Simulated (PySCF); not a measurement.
The PySCF input:
```python
from pyscf import gto, scf, dft

mol = gto.Mole()
mol.atom = '''
    N     1.07284404   -0.47233394   -0.03757332
    Si   -0.46623376    0.17659403    0.02505938
    H     1.90814349    0.00985181   -0.32564380
    H    -0.91969709   -0.03779712    1.41254787
    H    -1.29533293   -0.71428448   -0.80899513
    H    -0.67574904    1.57625096   -0.36572701
'''
mol.basis = '3-21g'
mol.spin = 1
mol.verbose = 4
mol.build()

mf = dft.UKS(mol)
mf.xc = 'pbe'
mf.kernel()
mf.analyze()
```

Q: Predict the nuclear repulsion energy from PBE/3-21G run with PySCF.

A: 58.3575 Eh

Q: Estimate the HOMO energy that PBE/3-21G returns for this input.

A: -5.44 eV

Q: What dipole moment does PBE/3-21G give?

A: 1.55 D

Q: Give the total energy at the level PBE/3-21G.

A: -344.4741 Eh

These values belong to the state on which the SCF converged, which isn't shown to be the lowest.
